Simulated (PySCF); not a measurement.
TDDFT excited states: C7H9B

Compound: C₇H₉B.
Bonds: B1–C2, C2–C3 (aromatic), C3–C4 (aromatic), C4–C5 (aromatic), C5–C6 (aromatic), C6–C7 (aromatic), C7–C8, C2–C7 (aromatic). Hydrogens: H9, H10 on B1; H11 on C3; H12 on C4; H13 on C5; H14 on C6; H15, H16, H17 on C8.

Method used: PySCF 2.14.0, density-fitted response routines, TDDFT B3LYP/def2-SVPD, vertical, gas phase, core orbitals frozen in the response. Geometry: PBE0-D3(BJ)/def2-SVP; no solvent, vibrations or thermal averaging.

```tsv
state	E (eV)	λ (nm)	ν̃ (cm⁻¹)	f	symmetry	main configurations (H = HOMO, L = LUMO)
S1	4.14	299.6	33380	0.038	A′	H→L (93%)
S2	4.87	254.5	39290	0.218	A′	H-1→L (90%)
S3	5.20	238.6	41910	0.0000	–	H-2→L (98%)
S4	5.35	231.8	43140	0.0001	–	H-3→L (98%)
S5	6.10	203.2	49220	0.129	A′	H-1→L+1 (40%), H→L+1 (28%), H→L+3 (22%)
S6	6.25	198.4	50400	0.0001	–	H-4→L (98%)
```

The lowest singlet lies at 4.14 eV (300 nm, ultraviolet) and is of moderate strength; its leading configuration is HOMO→LUMO (93%). The strongest level in the table is S2 at 4.87 eV (254 nm, f = 0.218). Löwdin shares by element: HOMO carbon 70% or more (atoms not listed hold the other 30%); LUMO carbon 35% or more, boron 33% (atoms not listed hold the other 32%). The listed states span 2.11 eV, and the widest gap between neighbours is 0.75 eV (S4 to S5). Weighted by f, the mean energy of these states is 5.21 eV. Of the 6 states listed, 3 reach f = 0.01 and 3 stay under 0.0005. Symmetry labels in Cs follow from the direction of the transition dipole and are given only for states with f of 0.002 or more. Singlets were solved by full linear response.

Time and hardware: the TDDFT B3LYP/def2-SVPD run behind this (17 atoms in its input) took 50 s of wall time on one thread (processor not recorded).
